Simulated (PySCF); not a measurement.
# `InChI=1S/C6H6BBrO2/c8-6-3-1-5(2-4-6)7(9)10/h1-4,9-10H`

Molfile (atoms numbered from 1):
```
C6H6BBrO2
     RDKit          3D

 16 16  0  0  0  0  0  0  0  0999 V2000
   -3.1962   -1.7816    0.0005 O   0  0  0  0  0  0  0  0  0  0  0  0
   -2.6648   -0.6392   -0.5246 B   0  0  0  0  0  0  0  0  0  0  0  0
   -3.3858    0.3013   -1.2021 O   0  0  0  0  0  0  0  0  0  0  0  0
   -1.1317   -0.3916   -0.3381 C   0  0  0  0  0  0  0  0  0  0  0  0
   -0.5180    0.7578   -0.8565 C   0  0  0  0  0  0  0  0  0  0  0  0
    0.8454    0.9883   -0.6969 C   0  0  0  0  0  0  0  0  0  0  0  0
    1.6120    0.0514   -0.0045 C   0  0  0  0  0  0  0  0  0  0  0  0
    3.4624    0.3504    0.2203 Br  0  0  0  0  0  0  0  0  0  0  0  0
    1.0353   -1.1026    0.5247 C   0  0  0  0  0  0  0  0  0  0  0  0
   -0.3300   -1.3120    0.3523 C   0  0  0  0  0  0  0  0  0  0  0  0
   -4.1403   -1.9013   -0.1318 H   0  0  0  0  0  0  0  0  0  0  0  0
   -4.3240    0.1173   -1.2983 H   0  0  0  0  0  0  0  0  0  0  0  0
   -1.1251    1.4878   -1.3979 H   0  0  0  0  0  0  0  0  0  0  0  0
    1.3152    1.8853   -1.1039 H   0  0  0  0  0  0  0  0  0  0  0  0
    1.6515   -1.8243    1.0636 H   0  0  0  0  0  0  0  0  0  0  0  0
   -0.7893   -2.2142    0.7641 H   0  0  0  0  0  0  0  0  0  0  0  0
  1  2  1  0
  2  3  1  0
  2  4  1  0
  4  5  1  0
  5  6  2  0
  6  7  1  0
  7  8  1  0
  7  9  2  0
  9 10  1  0
 10  4  2  0
  1 11  1  0
  3 12  1  0
  5 13  1  0
  6 14  1  0
  9 15  1  0
 10 16  1  0
M  END
```

Computed, not measured: quadratic response CAM-B3LYP/aug-cc-pVDZ first hyperpolarisability, Taylor convention, gas phase (PySCF 2.14.0). Geometry: PBE0-D3(BJ)/def2-SVP.

The calculation is non-relativistic, which matters for the atoms heavier than Zn.

(1) Give the tensor of the static β(0;0,0) in the axes of these coordinates.

## Answers

(1) In au, Taylor convention; rows are the first index (the induced dipole):
|  | xx | yy | zz | xy | xz | yz |
| --- | --- | --- | --- | --- | --- | --- |
| x | +440.6 | -40.6 | -28.7 | +85.0 | +57.1 | +26.7 |
| y | +85.0 | -24.4 | -0.6 | -40.6 | +26.7 | +0.3 |
| z | +57.1 | +0.3 | -12.2 | +26.7 | -28.7 | -0.6 |

Norm of βᵢ = ⅓ Σⱼ (βᵢⱼⱼ + βⱼᵢⱼ + βⱼⱼᵢ): 378.9 au, hyper-Rayleigh value 183.3 au.

Timing: the PySCF run behind this (16 atoms in its input) took 86 s of wall time on one thread of Arm Neoverse V2, with a peak memory of 1.4 GiB. The host was shared with other jobs.
